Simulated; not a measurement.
Cost and result up the ladder for trans-Fe(MeOH)2(hfac)2 (C12H10F12FeO6) (41 atoms). Total charge 0; quintet. Geometry: PBE-D4/def2-SVP.

```xyz
41

Fe    0.314    0.001    0.142
O     2.275   -0.326    1.013
C     3.420   -0.160    0.166
H     2.273   -1.221    1.405
H     4.358   -0.281    0.747
H     3.369    0.869   -0.233
H     3.404   -0.870   -0.688
O    -1.659    0.169   -0.817
C    -2.861   -0.218   -0.140
H    -1.684   -0.116   -1.752
H    -3.754    0.169   -0.673
H    -2.816    0.238    0.866
H    -2.941   -1.320   -0.027
O     0.973    1.765   -0.532
C     0.856    2.902    0.031
C     1.642    4.019   -0.676
F     1.255    4.138   -1.960
F     2.964    3.717   -0.668
F     1.491    5.221   -0.079
C     0.123    3.201    1.195
C    -0.523    2.192    1.936
C    -1.364    2.577    3.164
F    -2.647    2.178    2.979
F    -1.376    3.909    3.391
F    -0.899    1.967    4.272
O    -0.500    0.939    1.707
H     0.065    4.239    1.540
O    -0.133   -1.848    0.869
C    -0.445   -2.875    0.181
C    -1.159   -3.978    0.981
F    -2.402   -3.560    1.327
F    -0.489   -4.259    2.113
F    -1.294   -5.123    0.276
C    -0.289   -3.037   -1.209
C     0.261   -2.013   -2.007
C     0.082   -2.088   -3.529
F     1.174   -1.679   -4.189
F    -0.946   -1.245   -3.865
F    -0.248   -3.319   -3.968
O     0.792   -0.928   -1.601
H    -0.663   -3.949   -1.689
```

The program on 2 threads of AMD EPYC 7R13 on a shared host and a share (18 GiB) of an NVIDIA H100 80GB HBM3. Times are rough, and most runs start from the orbitals of an earlier one. r2SCAN0-D4/def2-SVP serves as the yardstick here, not as an exact answer. Differences are given only for rows in sets of like size (and for xTB, whose basis is part of the method), since another set adds its own error. Binding counts from free atoms at the same level (Fe quintet, O triplet, C triplet, H doublet, F doublet; other spins of the atoms weren't run), without zero-point energy or a counterpoise term.

The 6-31G sets use Cartesian d functions. B3LYP takes the VWN-RPA correlation. Correlated methods freeze 35 core orbitals; core or outer-core shells of Fe are correlated, in sets that lack core-valence functions. The rows differ in basis, and correlated rows in double-zeta sets carry the largest basis error. Single mean-field runs in def2-SVP, def2-mTZVP are fitted with def2-universal-jkfit.

Run but left out: HF/STO-3G (⟨S²⟩ 7.31, where a pure state has 6.00).

Correlated methods converge slowly with the basis, most of all in double-zeta sets.

| level | functions | binding energy per atom (eV) | difference from r2SCAN0-D4/def2-SVP (eV) | remarks |
| --- | --- | --- | --- | --- |
| r2SCAN-D4/def2-SVP | 501 | 4.69 | 0.17 | spin-contaminated (⟨S²⟩ 6.13) |
| PBE0-D4/def2-SVP (with forces) | 501 | 4.67 | 0.15 | – |
| r2SCAN-D4/def2-mTZVP | 663 | 4.55 | – | spin-contaminated (⟨S²⟩ 6.15) |
| MP2/def2-SVP | 501 | 4.50 | -0.02 | – |
| r2SCAN0-D4/def2-SVP | 501 | 4.52 | 0.00 | – |
| B3LYP-D4/6-31G | 319 | 4.27 | – | – |
| PBE-D4/def2-SVP | 501 | 4.89 | 0.37 | – |
| BLYP-D4/def2-SVP (with forces) | 501 | 4.72 | 0.21 | – |
| HF/6-31G | 319 | 2.63 | – | – |
| B3LYP-D4/def2-SVP | 501 | 4.63 | 0.11 | – |

**Question.** Estimate how long each takes.

**Answer.** r2SCAN-D4/def2-SVP 15 s; PBE-D4/def2-SVP 18 s; HF/6-31G 20 s; r2SCAN-D4/def2-mTZVP 22 s; BLYP-D4/def2-SVP (with forces) 22 s; B3LYP-D4/6-31G 22 s; B3LYP-D4/def2-SVP 23 s; r2SCAN0-D4/def2-SVP 25 s; PBE0-D4/def2-SVP (with forces) 26 s; MP2/def2-SVP 27 s. On shared hardware such times vary by a factor of up to 3.
